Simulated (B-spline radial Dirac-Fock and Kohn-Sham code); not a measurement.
Electron momentum distribution of No⁹⁰⁺: Compton profiles

System: nobelium as No⁹⁰⁺ in the configuration [Ne] 3s2.

Input of the calculation (task.json; shells as n, l, electrons):

```json
{"items": [{
  "Z": 102,
  "q": 90,
  "cfg": [[1, 0, 2], [2, 0, 2], [2, 1, 6], [3, 0, 2]],
  "A": 259,
  "rrms": 5.8989,
  "do": ["scatter"],
  "s": [0.0, 0.09, 0.11, 0.13, 0.16, 0.2, 0.24, 0.3, 0.37, 0.45, 0.55, 0.67, 0.82, 1.0, 1.22, 1.49, 1.83, 2.23, 2.73, 3.34, 4.08, 4.99, 6.11],
  "pz": [0, 0.1, 0.14, 0.19, 0.27, 0.38, 0.53, 0.74, 1.0, 1.4, 2.0, 2.8, 3.9, 5.4, 7.6, 11.0, 15.0, 21.0, 29.0, 40.0, 56.0],
  "hv_scatter": [2000, 5000, 17479.3, 20000, 50000, 100000, 500000, 1000000]
}]}
```

Launch: `python xray_run.py task.json out`

Method: the impulse approximation on relativistic Hartree-Fock (Dirac-Fock) wave functions, averaged over the configuration. Computed with an atomic code on a B-spline grid. pz is in atomic units of momentum; subshell profiles are per electron, for a selection of subshells; open shells are spread over both j values by their weights.

| pz | J total | J 1s1/2 | J 2p1/2 | J 3s1/2 |
| --- | --- | --- | --- | --- |
| 0 | 0.2209 | 0.00624 | 0.0106 | 0.0449 |
| 0.74 | 0.2204 | 0.00623 | 0.0106 | 0.0447 |
| 1 | 0.2199 | 0.00623 | 0.0106 | 0.0445 |
| 1.4 | 0.2190 | 0.00623 | 0.0106 | 0.0441 |
| 2 | 0.2170 | 0.00623 | 0.0106 | 0.0431 |
| 2.8 | 0.2133 | 0.00623 | 0.0106 | 0.0415 |
| 3.9 | 0.2066 | 0.00622 | 0.0106 | 0.0385 |
| 5.4 | 0.1951 | 0.00620 | 0.0106 | 0.0334 |
| 7.6 | 0.1758 | 0.00616 | 0.0105 | 0.0251 |
| 11 | 0.1473 | 0.00609 | 0.0105 | 0.0138 |
| 15 | 0.1231 | 0.00596 | 0.0102 | 0.00641 |
| 21 | 0.1013 | 0.00571 | 0.00955 | 0.00404 |
| 29 | 0.07647 | 0.00530 | 0.00806 | 0.00359 |
| 40 | 0.04585 | 0.00462 | 0.00563 | 0.00147 |
| 56 | 0.02207 | 0.00361 | 0.00289 | 0.000234 |

J(0) = 0.2209. The 3s1/2 subshell gives the largest part, 41 %.

Mean momentum ⟨p⟩ by subshell (a.u.): 1s1/2 139, 2s1/2 49.7, 2p1/2 63.5, 2p3/2 47.5, 3s1/2 26.3.
